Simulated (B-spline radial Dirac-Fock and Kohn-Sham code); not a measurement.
Method: configuration-average Dirac-Fock orbitals. Computed with a radial atomic solver.

**Question.** This computed X-ray form factor belongs to an atom or ion in its tabulated ground configuration. Which?

```
sin θ/λ (Å⁻¹)      f₀
          0.1  47.799
         0.15  46.399
          0.4  35.950
          0.7  25.362
          1.4  14.926
          1.6  13.255
          2.5   7.381
          3.5   4.989
            5   3.443
```

**Answer.** Pr¹⁰⁺, with 49 electrons in [Kr] 4d10 5s2 5p1. f₀ tends to the number of electrons as s goes to zero, which the first rows give only roughly, and the rate of fall reflects the nuclear charge, 59.

**Question.** This computed X-ray form factor belongs to an atom or ion in its tabulated ground configuration. Which?

```
sin θ/λ (Å⁻¹)     f₀
         0.12  2.999
         0.15  2.998
         0.23  2.996
         0.29  2.994
         0.36  2.990
         2.49  2.601
         3.09  2.438
         3.84  2.236
         4.76  2.013
```

**Answer.** Gd⁶¹⁺, with 3 electrons in [He] 2s1. f₀ tends to the number of electrons as s goes to zero, which the first rows give only roughly, and the rate of fall reflects the nuclear charge, 64.

**Question.** This computed X-ray form factor belongs to an atom or ion in its tabulated ground configuration. Which?

```
sin θ/λ (Å⁻¹)      f₀
         0.05  15.997
          0.3  15.910
          0.6  15.645
          0.7  15.520
          0.8  15.378
            1  15.046
          1.1  14.859
          1.4  14.223
            5   6.757
```

**Answer.** Cf⁸²⁺, with 16 electrons in [Ne] 3s2 3p4. f₀ tends to the number of electrons as s goes to zero, which the first rows give only roughly, and the rate of fall reflects the nuclear charge, 98.

**Question.** This computed X-ray form factor belongs to an atom or ion in its tabulated ground configuration. Which?

| sin θ/λ (Å⁻¹) | f₀ |
| --- | --- |
| 0.15 | 3.992 |
| 0.4 | 3.946 |
| 0.9 | 3.739 |
| 1 | 3.682 |
| 1.1 | 3.621 |
| 1.2 | 3.557 |
| 1.4 | 3.418 |
| 1.6 | 3.271 |
| 2.5 | 2.595 |

**Answer.** Ru⁴⁰⁺, with 4 electrons in [He] 2s2. f₀ tends to the number of electrons as s goes to zero, which the first rows give only roughly, and the rate of fall reflects the nuclear charge, 44.

**Question.** This computed X-ray form factor belongs to an atom or ion in its tabulated ground configuration. Which?

| sin θ/λ (Å⁻¹) | f₀ |
| --- | --- |
| 0.25 | 44.797 |
| 0.35 | 43.688 |
| 0.5 | 41.474 |
| 0.7 | 37.782 |
| 1.1 | 29.620 |
| 1.2 | 27.712 |
| 2.5 | 14.526 |
| 3 | 12.355 |
| 4 | 8.574 |

**Answer.** Th⁴⁴⁺, with 46 electrons in [Kr] 4d10. f₀ tends to the number of electrons as s goes to zero, which the first rows give only roughly, and the rate of fall reflects the nuclear charge, 90.
